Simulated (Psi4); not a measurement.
Someone meant to run HF/6-31G in Psi4 1.11 on H₉NSi₃, charge +1, doublet, geometry from GFN2-xTB (a state made from the parent by changing its charge; the spin is typed, not shown lowest).

The Psi4 input:
```
memory 2 GB

molecule mol {
1 2
Si    0.271109    1.684408    0.471366
N    -0.009440   -0.003682   -0.005913
Si   -1.641802   -0.539153   -0.459355
Si    1.342234   -1.156536   -0.030149
H    -1.014504    2.364339    0.411211
H     0.857386    1.564533    1.810033
H     1.268925    2.144195   -0.500486
H    -1.991107    0.352182   -1.570486
H    -1.548433   -1.951545   -0.799185
H    -2.439167   -0.231635    0.732508
H     0.904305   -2.203464    0.899247
H     1.343522   -1.646979   -1.412096
H     2.534140   -0.425295    0.374025
}

set {
  basis 6-1g
  reference uhf
}

energy('scf')
print_variables()
```

Output, abridged:

```
Traceback (most recent call last):
  File "psi4", line 375, in <module>
  File "<string>", line 34, in <module>
  File "site-packages/psi4/driver/driver.py", line 533, in energy
  File "site-packages/psi4/driver/procrouting/proc.py", line 2760, in run_scf
  File "site-packages/psi4/driver/procrouting/proc.py", line 1934, in scf_helper
  File "site-packages/psi4/driver/p4util/python_helpers.py", line 229, in _core_wavefunction_build
  File "site-packages/psi4/driver/p4util/python_helpers.py", line 169, in _pybuild_basis
  File "site-packages/psi4/driver/qcdb/libmintsbasisset.py", line 722, in pyconstruct
  File "site-packages/psi4/driver/qcdb/libmintsbasisset.py", line 976, in construct

psi4.driver.qcdb.exceptions.BasisSetNotFound: BasisSet::construct: Unable to find a basis set for atom 1 for key BASIS among:
  Shell Entries: ['SI']
  Basis Sets: [('6-1G', '6-1G', None)]
  File Path: tmpawoglcs9, tmpawoglcs9, basis
  Input Blocks:

Printing out the relevant lines from the Psithon --> Python processed input file:
    H     2.534140   -0.425295    0.374025
    ""","mol")
    core.IO.set_default_namespace("mol")
    core.set_global_option("BASIS", "6-1g")
    core.set_global_option("REFERENCE", "uhf")
--> energy('scf')
    print_variables()

!----------------------------------------------------------------------------------!
!                                                                                  !
!  BasisSet::construct: Unable to find a basis set for atom 1 for key BASIS among: !
!   Shell Entries: ['SI']                                                          !
!   Basis Sets: [('6-1G', '6-1G', None)]                                           !
!   File Path: tmpawoglcs9,       !
!     tmpawoglcs9,                !
!     basis                                          !
!   Input Blocks:                                                                  !
!                                                                                  !
!----------------------------------------------------------------------------------!

QcdbException BasisSetNotFound: BasisSet::construct: Unable to find a basis set for atom 1 for key BASIS among:
  Shell Entries: ['SI']
  Basis Sets: [('6-1G', '6-1G', None)]
  File Path: tmpawoglcs9, tmpawoglcs9, basis
  Input Blocks:
```

Find the mistake and give the fix.

The basis name is misspelt as 6-1g. The program stops before any SCF cycle: `psi4.driver.qcdb.exceptions.BasisSetNotFound: BasisSet::construct: Unable to find a basis set for atom 1 for key BASIS among:`. Mend: type 6-31G.
```diff
 set {
-  basis 6-1g
+  basis 6-31g
   reference uhf
```
The mended run converges to -926.01900 Eh.
